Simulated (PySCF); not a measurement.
**Does the structure fit the spectrum?**

A compound C₆H₁₁FN₂Si gives the data below (simulated from a calculation) and was assigned the structure `CCc1nn([SiH3])c(C)c1F`.

¹³C{¹H} NMR (computed): δ 159.5 (C), 138.8 (C), 136.1 (CH), 30.9 (CH2), 26.7 (CH2), 15.4 (CH3).

¹H NMR (400 MHz, computed): δ 7.61 (m, 1H), 5.27 (s, 3H), 2.89 (t, 2H), 1.79 (m, 2H), 0.90 (t, 3H).

Theory: NMR shieldings at PBE0/pcSseg-1/GIAO, coordinates at the GFN2-xTB level, in PySCF (one averaged value for each set of equivalent atoms, relativity neglected, single conformer, isolated molecule).

Shifts are taken against calculated references (same method and geometry level): ¹H, ¹³C against TMS.

Problem. Compare with the shifts computed for the proposed structure, pairing carbons in order of shift.

Solution. Structure with atom numbers: `[CH3:1][CH2:2][c:3]1[n:4][n:5]([SiH3:6])[c:7]([CH3:8])[c:9]1[F:10]` (H(Xn): hydrogen on atom n).

```tsv
atom	computed for proposal	given list	difference
C9	158.3	159.5	-1.2
C3	150.0	138.8	+11.2
C7	134.5	136.1	-1.6
C2	24.6	30.9	-6.3
C1	16.5	26.7	-10.2
C8	10.2	15.4	-5.2
```

The rms difference is 7.1 ppm and the largest +11.2 ppm at C3 (substituted aromatic carbon next to a ring nitrogen). The carbon types in order of shift don't match either: C, C, C, CH2, CH3, CH3 for the proposal against C, C, CH, CH2, CH2, CH3 in the data. The proposal doesn't fit.

Problem. Which isomer fits?

Solution. SMILES CCCc1c(F)cnn1[SiH3].

Carbon types of the structure: 2 × C, 1 × CH, 2 × CH2, 1 × CH3, leaving 3 H on heteroatoms. δC 159.5: aromatic carbon bearing fluorine; σ withdrawal by the attached heteroatom moves it downfield of the ring CH carbons. δC 138.8: substituted aromatic carbon next to a ring nitrogen. δC 136.1: aromatic CH next to a ring nitrogen. δC 15.4: methyl carbon; aliphatic region, no heteroatom directly attached.

Other isomers checked: CC(C)n1nc(F)cc1[SiH3] (rms 18.4 ppm).

This is the structure that produced the data.

Splittings by ¹⁹F in the carbon and heteronuclear signals aren't shown, as no couplings were computed. Shifts are as computed. Against solution values, carbons near 30 ppm lie about +3 ppm off and those near 130 ppm about +5 ppm. Of 1309 compounds with measured shifts, 239 miss one by over three times the rms of a fit or turn the order of signals round; such compounds aren't used in these exercises. No couplings were computed; multiplicities are counted from neighbouring protons, with m where these are inequivalent, close in shift, in a saturated or five-membered ring or joined by F or P, and br s for small geminal =CH2 splittings.

Run times: 3 timed runs behind this (PBE0/pcSseg-1 NMR shielding; inputs of 21 atoms) needed 55 to 99 s of wall time each, on one thread of Arm Neoverse N1 or Arm Neoverse V1. The hosts were shared with other jobs, which can slow a run.
